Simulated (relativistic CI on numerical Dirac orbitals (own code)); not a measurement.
**Energy levels of Pa XLIV**

Calculated at this level of theory: Dirac-Coulomb-Breit CI, orbitals from a KLI potential per configuration, QED by a radiative potential, unscaled Slater integrals (own radial code, finite nucleus).

Configuration list (outside the closed core [Ar] 3d10): 4s2 4p6 4d10 4f2, 4s2 4p6 4d9 4f3, 4s2 4p6 4d10 4f 5s, 4s2 4p5 4d10 4f3, 4s2 4p6 4d10 4f 5p, 4s2 4p6 4d10 5s2, 4s 4p6 4d10 4f3, 4s2 4p6 4d10 5s 5p, 4s2 4p6 4d10 4f 5d, 4s2 4p6 4d9 4f2 5s, 4s2 4p6 4d10 5p2, 4s2 4p6 4d10 5s 5d, 4s2 4p6 4d10 4f 5f, 4s2 4p6 4d9 4f2 5p, 4s2 4p6 4d10 5p 5d, 4s2 4p6 4d10 4f 5g, 4s2 4p6 4d10 4f 6s, 4s2 4p6 4d10 5d2, 4s2 4p5 4d10 4f2 5s, 4s2 4p6 4d10 4f 6p, 4s2 4p6 4d10 4f 6d, 4s2 4p6 4d10 4f 6f, 4s2 4p6 4d10 4f 7s, 4s 4p6 4d10 4f 5s2, 4s2 4p6 4d10 4f 7p, 4s 4p6 4d10 4f2 5s, 4s 4p6 4d10 4f 5p2, 4p6 4d10 4f4, 4p6 4d9 4f5, 4p5 4d10 4f5, 4p6 4d10 4f2 5s2, 4p6 4d9 4f3 5s2, 4p5 4d10 4f3 5s2, 4p6 4d10 4f 5s2 5p, 4p6 4d10 4f 5s2 5d. Double excitations out of closed p, d and f shells are left out; levels of such configurations are missing from the list, as are those of other unlisted configurations, and high levels can miss mixing partners. These lack a partner that the ground configuration has and come out too high: 4s2 4p6 4d9 4f2 5s, 4s2 4p6 4d9 4f2 5p, 4s2 4p5 4d10 4f2 5s.

The lowest level is 4s2 4p6 4d10 4f2 3H_4, with 81 % of that term; Hund's rules for 4s2 4p6 4d10 4f2 give 3H with J = 4, in agreement.

| No. | Configuration | Term | J | E (cm⁻¹) | % | Next component (%) | Landé g |
| --- | --- | --- | --- | --- | --- | --- | --- |
| 1 | 4s2 4p6 4d10 4f2 | 3H | 4 | 0 | 81 | 17 1G | 0.835 |
| 2 | 4s2 4p6 4d10 4f2 | 3F | 2 | 35080 | 73 | 24 1D | 0.764 |
| 3 | 4s2 4p6 4d10 4f2 | 3H | 5 | 107113 | 100 |  | 1.027 |
| 4 | 4s2 4p6 4d10 4f2 | 1G | 4 | 126047 | 44 | 40 3F | 1.062 |
| 5 | 4s2 4p6 4d10 4f2 | 3F | 3 | 128252 | 100 |  | 1.077 |
| 6 | 4s2 4p6 4d10 4f2 | 3P | 0 | 130637 | 79 | 21 1S |  |
| 7 | 4s2 4p6 4d10 4f2 | 3H | 6 | 166565 | 54 | 46 1I | 1.084 |
| 8 | 4s2 4p6 4d10 4f2 | 3P | 2 | 177530 | 47 | 32 1D | 1.159 |
| 9 | 4s2 4p6 4d10 4f2 | 3P | 1 | 203821 | 100 |  | 1.495 |
| 10 | 4s2 4p6 4d10 4f2 | 3F | 4 | 241987 | 58 | 39 1G | 1.135 |
| 11 | 4s2 4p6 4d10 4f2 | 1I | 6 | 246415 | 54 | 46 3H | 1.070 |
| 12 | 4s2 4p6 4d10 4f2 | 3P | 2 | 298107 | 50 | 44 1D | 1.225 |
| 13 | 4s2 4p6 4d10 4f2 | 1S | 0 | 405074 | 79 | 21 3P |  |
| 14 | 4s2 4p6 4d9 4f3 | 5H° | 4 | 2284315 | 30 | 20 3G° | 0.923 |
| 15 | 4s2 4p6 4d9 4f3 | 5H° | 3 | 2286411 | 42 | 27 5G° | 0.728 |
| 16 | 4s2 4p6 4d9 4f3 | 5G° | 2 | 2294797 | 78 | 20 3F° | 0.412 |
| 17 | 4s2 4p6 4d9 4f3 | 5I° | 5 | 2306843 | 24 | 21 3H° | 0.942 |
| 18 | 4s2 4p6 4d9 4f3 | 3D° | 2 | 2326149 | 27 | 20 5F° | 1.159 |
| 19 | 4s2 4p6 4d9 4f3 | 5K° | 6 | 2327768 | 24 | 21 3K° | 0.943 |
| 20 | 4s2 4p6 4d9 4f3 | 3L° | 7 | 2327879 | 36 | 23 5L° | 0.944 |
| 21 | 4s2 4p6 4d9 4f3 | 5D° | 1 | 2338337 | 30 | 22 3P° | 1.167 |
| 22 | 4s2 4p6 4d9 4f3 | 3G° | 4 | 2357424 | 23 | 20 3F° | 1.051 |
| 23 | 4s2 4p6 4d9 4f3 | 3F° | 3 | 2369944 | 22 | 19 3D° | 1.105 |
| 24 | 4s2 4p6 4d9 4f3 | 5D° | 0 | 2375663 | 70 | 28 3P° |  |
| 25 | 4s2 4p6 4d9 4f3 | 5H° | 5 | 2378959 | 40 | 21 5G° | 1.086 |
| 26 | 4s2 4p6 4d9 4f3 | 5G° | 4 | 2394652 | 25 | 13 5H° | 1.137 |
| 27 | 4s2 4p6 4d9 4f3 | 5H° | 6 | 2398708 | 34 | 34 5I° | 1.108 |
| 28 | 4s2 4p6 4d9 4f3 | 5G° | 3 | 2400054 | 31 | 23 5D° | 1.111 |
| 29 | 4s2 4p6 4d9 4f3 | 3H° | 4 | 2401228 | 38 | 20 5G° | 1.003 |
| 30 | 4s2 4p6 4d9 4f3 | 5G° | 3 | 2401482 | 24 | 21 5D° | 1.084 |

Energies count from the lowest computed level; ° marks odd parity.

The mean weight of the leading LS term, summed over parents, in these 30 levels is 51 %, and that of the leading jj configuration (from the same eigenvectors) 91 %, so jj coupling describes them better and the LS labels are nominal.

At this charge energies of transitions that change n are usually good to better than 1 %, and those within a shell (Δn = 0) to a few per cent.

LS names give the leading component of a level, which can be under half, so a name can repeat, a term be missing and a line seem to break the LS rules.

The calculation behind this took 5.1 s of wall time on one thread of Intel Xeon 6975P-C (Granite Rapids). The host was shared with other jobs.
